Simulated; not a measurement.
One composition, many first guesses: C5H4S, drawn as C=C1C=C1C=S. Multiplicity 1 throughout.

Start A:

```xyz
10

C      0.0285     1.9011    -0.5925
C     -0.3044     0.6359    -0.4609
C     -1.0368    -0.5925    -0.7386
C     -0.1060    -0.6422     0.2019
C      0.6228    -1.4093     1.2041
S      1.8887    -2.3529     0.7384
H      1.0519     2.2074    -0.8415
H     -0.6703     2.7264    -0.4674
H     -1.7991    -1.1205    -1.3015
H      0.3247    -1.3534     2.2580
```
Charge 0, spin multiplicity 1.

Method: PBE0-D3(BJ)/def2-TZVP, restricted.

```tsv
	start	first stationary point	final structure	point group; torsions C2-C4-C5-S6 (°)	ΔE (kcal/mol)
A	unrefined distance-geometry conformer 4	minimum	same bonds	Cs; 0	0.0
B	torsions set: C2-C4-C5-S6 = 60 deg	minimum	same bonds	Cs; 0	0.0
C	torsions set: C2-C4-C5-S6 = 0 deg	minimum	same bonds	Cs; 0	0.0
D	torsions set: C2-C4-C5-S6 = 120 deg	minimum	same bonds	Cs; 180	1.3
E	unrefined distance-geometry conformer 3	minimum	same bonds	Cs; 0	0.0
F	torsions set: C2-C4-C5-S6 = -120 deg	minimum	same bonds	Cs; -180	1.3
G	torsions set: C2-C4-C5-S6 = -60 deg	minimum	same bonds	Cs; 0	0.0
H	unrefined distance-geometry conformer 5	minimum	same bonds	Cs; -180	1.3
I	unrefined distance-geometry conformer 1	minimum	same bonds	Cs; 0	0.0
J	force-field geometry of the drawing	minimum	same bonds	Cs; 0	0.0
```

ΔE is the electronic energy of the final structure above the lowest one found. Bonds are judged by distance (1.2 times the sum of covalent radii, 1.32 for bridging hydrogen, 1.5 where pieces are held stiffly; atoms across a flat four-ring of two O, N, S or halogen bridges, and doubly bridged s-block atoms, are not joined). An optimiser finds the nearest stationary point, so a lower structure may exist. Ring puckers were sampled by these starts alone.
